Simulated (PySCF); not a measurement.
# How methods differ on the ionisation energy of Np²⁺

Np²⁺ [Rn] 5f5 (high-spin determinant) → Np³⁺ [Rn] 5f4 (high-spin determinant), as a difference of total energies. Calculation: PySCF 2.14, in ANO-RCC-VTZP (9s8p6d4f2g1h, 120 functions); scalar relativity by spin-free X2C-1e. Correlated levels: valence: [Xe] 4f14 5d10 frozen; valence and next inner shell: [Kr] 4d10 4f14 frozen. The calculations carry no spin-orbit coupling.

```tsv
method	ionisation energy (eV)
UHF	18.042
MP2 (valence)	20.196
SCS-MP2 (valence)	19.492
MP2 (valence and next inner shell)	20.500
SCS-MP2 (valence and next inner shell)	19.801
```

Problem. How much does correlation contribute at MP2 (valence and next inner shell)?

Solution. 20.500 − (18.042) = 2.458 eV, measured against UHF.

The reference lies between the lowest fine-structure levels, while these numbers refer to the centres of the terms.

Errors of the correlated levels include the incompleteness of this basis and the frozen core.

One determinant can mix LS terms or lose the atom's symmetry, so its energy needn't be that of a pure term.

For comparison: 19.7 ± 0.4 eV (semi-empirical (NIST evaluation); NIST Atomic Spectra Database, ionization energies).
